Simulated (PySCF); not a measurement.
Someone meant to run HF/6-31G*, IEF-PCM(water) in PySCF on HBCl$_{2}$S (SMILES SB(Cl)Cl), singlet, at a GFN2-xTB geometry.

Input for PySCF:
```python
from pyscf import gto, scf, solvent

mol = gto.M(
    atom='''
B     0.02336701   -0.01365887    0.00622068
Cl    1.61108875   -0.65022233   -0.19694015
Cl   -0.83184371   -0.30875348    1.48527007
S    -0.71787162    0.94782394   -1.32506760
H    -1.87805486    1.20570022   -0.73163047
''',
    basis='6-31g*',
    verbose=3,
)

mf = scf.RHF(mol)
mf = mf.PCM()
mf.with_solvent.method = 'IEF-PCM'
mf.with_solvent.eps = 'water'
mf.kernel()
```

Output, abridged:

```
WARN: PCM is an experimental feature. It is still in testing.
Features and APIs may be changed in the future.

Traceback (most recent call last):
  File "input.py", line 19, in <module>
  File "<string>", line 2, in kernel
  File "site-packages/pyscf/scf/hf.py", line 2099, in scf
  File "site-packages/pyscf/scf/hf.py", line 132, in kernel
  File "site-packages/pyscf/solvent/_attach_solvent.py", line 88, in get_veff
  File "site-packages/pyscf/solvent/ddcosmo.py", line 764, in kernel
  File "site-packages/pyscf/solvent/pcm.py", line 470, in _get_vind
  File "site-packages/pyscf/solvent/pcm.py", line 433, in build
TypeError: unsupported operand type(s) for -: 'str' and 'float'
```

Q: Find the mistake and give the fix.

A: Eps was given the solvent's name. The run stops with an error: `TypeError: unsupported operand type(s) for -: 'str' and 'float'`. Mend: 78.3553.
```diff
 mf.with_solvent.method = 'IEF-PCM'
-mf.with_solvent.eps = 'water'
+mf.with_solvent.eps = 78.3553
 mf.kernel()
```
The mended run converges to -1341.85249 Eh.
